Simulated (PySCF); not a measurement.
Molecule: SMILES CN1CCCC1=O, C5H9NO.

Molfile (atoms numbered from 1):
```
C5H9NO
     RDKit          3D

 16 16  0  0  0  0  0  0  0  0999 V2000
    2.1433   -0.0668    0.2900 C   0  0  0  0  0  0  0  0  0  0  0  0
    0.7241   -0.0946    0.1039 N   0  0  0  0  0  0  0  0  0  0  0  0
    0.0220    0.8432   -0.7372 C   0  0  0  0  0  0  0  0  0  0  0  0
   -1.3936    0.2595   -0.8117 C   0  0  0  0  0  0  0  0  0  0  0  0
   -1.5268   -0.5342    0.4833 C   0  0  0  0  0  0  0  0  0  0  0  0
   -0.0965   -0.8950    0.8511 C   0  0  0  0  0  0  0  0  0  0  0  0
    0.2689   -1.7091    1.6697 O   0  0  0  0  0  0  0  0  0  0  0  0
    2.4811    0.9040    0.6941 H   0  0  0  0  0  0  0  0  0  0  0  0
    2.6773   -0.2505   -0.6575 H   0  0  0  0  0  0  0  0  0  0  0  0
    2.3984   -0.8587    1.0076 H   0  0  0  0  0  0  0  0  0  0  0  0
    0.0288    1.8587   -0.2925 H   0  0  0  0  0  0  0  0  0  0  0  0
    0.5003    0.9218   -1.7278 H   0  0  0  0  0  0  0  0  0  0  0  0
   -1.4648   -0.4189   -1.6757 H   0  0  0  0  0  0  0  0  0  0  0  0
   -2.1598    1.0363   -0.9382 H   0  0  0  0  0  0  0  0  0  0  0  0
   -1.9358    0.0722    1.3092 H   0  0  0  0  0  0  0  0  0  0  0  0
   -2.1446   -1.4391    0.4115 H   0  0  0  0  0  0  0  0  0  0  0  0
  1  2  1  0
  2  3  1  0
  3  4  1  0
  4  5  1  0
  5  6  1  0
  6  7  2  0
  6  2  1  0
  1  8  1  0
  1  9  1  0
  1 10  1  0
  3 11  1  0
  3 12  1  0
  4 13  1  0
  4 14  1  0
  5 15  1  0
  5 16  1  0
M  END
```

Geometry PBE0-D3(BJ)/def2-SVP throughout; GIAO in PySCF 2.14.0 with density-fitted response routines, gas phase, one conformer, non-relativistic; equivalent atoms averaged; basis pcSseg-1.

For orientation, HF gives these shifts δ (against TMS, NH3, H2O at the same level): C6 182.1, C5 29.0, C4 18.9, N2 104.3, O7 378.0, H11/H12 2.84, H8/H9/H10 2.78, H15/H16 2.00, H13/H14 1.65 ppm.

A run gave: C6 160.7, C5 31.6, C4 21.5, N2 129.3, O7 370.1, H11/H12 3.13, H8/H9/H10 2.73, H15/H16 2.01, H13/H14 1.75 ppm (shifts δ (against TMS, NH3, H2O at the same level)).

Task: Which functional was used in that run?
A. CAM-B3LYP
B. BHandHLYP
C. PBE0
D. OPBE
E. PBE

Result: D. C6 tells them apart best: OPBE gives 160.7, BHandHLYP gives 179.4, PBE gives 167.9, CAM-B3LYP gives 178.8, PBE0 gives 173.5 ppm.

Wall times with 16 atoms in the input: HF/pcSseg-1 NMR shielding, 7.1 s; BHandHLYP/pcSseg-1 NMR shielding, 18 s; CAM-B3LYP/pcSseg-1 NMR shielding, 24 s; PBE/pcSseg-1 NMR shielding, 24 s; OPBE/pcSseg-1 NMR shielding, 26 s; PBE0/pcSseg-1 NMR shielding, 32 s. They ran on one thread (processor not recorded). Each time covers all that its run computed.
